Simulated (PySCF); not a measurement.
What settings do to a single point of Pt(H2S)2

The sound run of Pt(H2S)2 (singlet) uses PySCF 2.14.0, RKS r2SCAN, Pt def2-SVP with ECP60, S def2-SVP, H def2-SVP; non-relativistic Hamiltonian with scalar-relativistic core potentials where named; density fitting; no spin-orbit coupling, grid (50, 194), threshold 1e-8 Eh and 55 cycles, at the relaxed geometry:

```xyz
7

Pt    0.1364    0.0000    0.0000
S     0.2684    0.0269    2.2348
H     0.3785    1.3390    2.5971
H    -1.0131   -0.0268    2.7052
S     0.2684   -0.0269   -2.2348
H     0.3785   -1.3390   -2.5971
H    -1.0131    0.0268   -2.7052
```

There Pt1 has a Mulliken charge of -0.46 e and the dipole about the centre of mass is 1.32 D. Each run below changes one thing and starts from free metal ions and neutral atoms unless it says otherwise; with 55 cycles, smearing, a level shift and second-order steps follow where DIIS fails, and their cycles count. Energy shifts count from the sound run.

```json
{"change": "spin (2S) set to 8, limit 70 cycles", "outcome": "converged", "cycles": "16", "energy shift (eV)": "21.76", "largest force component (eV/Å)": "4.03", "charge on Pt1 (e)": "-0.58", "dipole about the centre of mass (D)": "1.09"}
{"change": "grid (99, 590)", "outcome": "converged", "cycles": "10", "energy shift (eV)": "0.0332", "largest force component (eV/Å)": "0.01", "charge on Pt1 (e)": "-0.46", "dipole about the centre of mass (D)": "1.32"}
{"change": "start from a density of up to 30 smeared cycles (not counted)", "outcome": "converged", "cycles": "7", "energy shift (eV)": "0.0000", "largest force component (eV/Å)": "0.01", "charge on Pt1 (e)": "-0.46", "dipole about the centre of mass (D)": "1.32"}
```

(1) How does the run with this change end: threshold 0.001?

Unsound on purpose, so not properties of the compound: spin (2S) set to 8, limit 70 cycles.

Forces carry noise of the integration grid, about 0.01 to 0.03 eV/Å.

No frequency check is given that shows the relaxed geometry to be a minimum.

Results:

(1) outcome converged, cycles 6, energy shift (eV) 0.0027, largest force component (eV/Å) 0.05, charge on Pt1 (e) -0.47, dipole about the centre of mass (D) 1.28.

Timing: 6 timed runs behind this (inputs of 7 atoms) needed 3.1 to 57 s of wall time each (median 9.8 s), on 2 threads of Arm Neoverse V1. The hosts were shared with other jobs.
